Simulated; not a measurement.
Q: These are the eigenvalues of the occupied orbitals of an atom or ion with whole-number occupations (eV). All-electron calculation, Dirac Kohn-Sham, exchange-only LDA, spin-unpolarised, spherical densities, point nucleus. Program: a radial shooting solver on a logarithmic mesh with Libxc functionals.

orbital  eigenvalue
1s1/2     -192822.4
2s1/2     -39188.65
2p1/2     -37947.16
2p3/2     -27051.39
3s1/2     -10483.51
3p1/2     -9936.577
3p3/2     -7301.373
3d3/2     -6538.346
3d5/2     -6091.131
4s1/2     -2988.265
4p1/2     -2732.332
4p3/2     -1981.877
4d3/2     -1611.418
4d5/2     -1491.154
4f5/2     -1004.544
4f7/2     -969.1798
5s1/2     -773.7804
5p1/2     -661.8139
5p3/2     -446.2464
5d3/2     -291.3212
5d5/2     -261.0838
6s1/2     -140.0532
6p1/2     -100.3234
5f5/2      -78.6721
5f7/2      -72.3361
6p3/2      -55.3376
6d3/2      -12.1157
7s1/2      -10.2762
6d5/2       -8.6482
7p1/2       -3.0173

Which element is it, and in what charge state? The configuration may be excited. Open shells, if any, fill j = l - 1/2 first.

A: Z = 112, copernicium, charge 0: Cn in [Hg] 5f14 6p5 6d10 7s2 7p1. The list shows which subshells hold electrons but not how many an open one holds; the 1s level, -7086.1 hartree, gives Z - s = 119.0 by -(Z - s)^2/2, which with screening and relativity narrows Z to a few neighbours, and the depths of the outer levels then fix element, charge and occupations together.

Time and hardware: the run behind this took 0.35 s (wall time) on one thread of Arm Neoverse N1. The host was shared with other jobs, which can slow a run.
